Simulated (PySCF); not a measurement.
Does the structure fit the spectrum?

A compound C6H7ClNP gives the data below (simulated from a calculation) and was assigned the structure `Cc1cpc(Cl)c(C)n1`.

¹³C{¹H} NMR (computed): δ 188.5 (CH), 185.8 (C), 161.6 (C), 144.1 (C), 30.2 (CH3), 28.7 (CH3).

¹H NMR (500 MHz, computed): δ 10.25 (m, 1H), 2.97 (s, 3H), 2.89 (m, 3H).

Theoretical values (PySCF 2.14.0 with density-fitted response routines): PBE0/pcSseg-1 with gauge-including orbitals, GFN2-xTB structure. One conformer, relativity neglected, averaged over atoms made equivalent by symmetry, fast rotation or ring inversion, in vacuum.

Chemical shifts δ = σref − σ; TMS for ¹H (σ = 31.72 ppm) and ¹³C (σ = 186.93 ppm), all at this level.

Question: Compare with the shifts computed for the proposed structure, pairing carbons in order of shift.

Answer: Numbering as in the mapped SMILES `[CH3:1][c:2]1[cH:3][p:4][c:5]([Cl:6])[c:7]([CH3:8])[n:9]1`; H(Xn) means a hydrogen on atom n.

| atom | computed for proposal | given list | difference |
| --- | --- | --- | --- |
| C5 | 172.1 | 188.5 | -16.4 |
| C7 | 164.5 | 185.8 | -21.3 |
| C2 | 162.8 | 161.6 | +1.2 |
| C3 | 154.8 | 144.1 | +10.7 |
| C1 | 29.8 | 30.2 | -0.4 |
| C8 | 29.8 | 28.7 | +1.1 |

The rms difference is 11.8 ppm and the largest -21.3 ppm at C7 (substituted aromatic carbon next to a ring nitrogen). The carbon types in order of shift don't match either: C, C, C, CH, CH3, CH3 for the proposal against CH, C, C, C, CH3, CH3 in the data. The proposal doesn't fit.

Question: Which isomer fits?

Answer: SMILES Cc1ncpc(C)c1Cl.

1. δC 188.5: aromatic CH next to a ring nitrogen; the adjacent pyridine-type nitrogen withdraws density from it.
2. δC 185.8: substituted aromatic carbon.
3. δC 161.6: substituted aromatic carbon next to a ring nitrogen.
4. δH 10.25: hydrogen on an aromatic CH next to a ring nitrogen; ring current plus the neighbouring ring nitrogen.

The data come from this structure; uniqueness wasn't tested.

Carbons that carry Cl, above all several Cl atoms, come out too deshielded, partly because spin–orbit coupling is missing. Splittings by ³¹P in the carbon and heteronuclear signals aren't shown, as no couplings were computed. Shifts are as computed. Against solution values, carbons near 30 ppm lie about +3 ppm off and those near 130 ppm about +5 ppm; carbons on Cl a further +6 ppm. Of 1211 compounds with measured shifts, 218 miss one by over three times the rms of a fit or turn the order of signals round; such compounds aren't used in these exercises. Multiplicities follow the n + 1 count of equivalent neighbours, as no J values were calculated; m marks all less simple cases, F and P coupling included.

Of two timed runs behind this (PBE0/pcSseg-1 NMR shielding; inputs of 16 atoms), the shorter needed 53 s of wall time and the longer 91 s, on one thread of Arm Neoverse N1 (where recorded). Some hosts were shared with other jobs, which can slow a run.
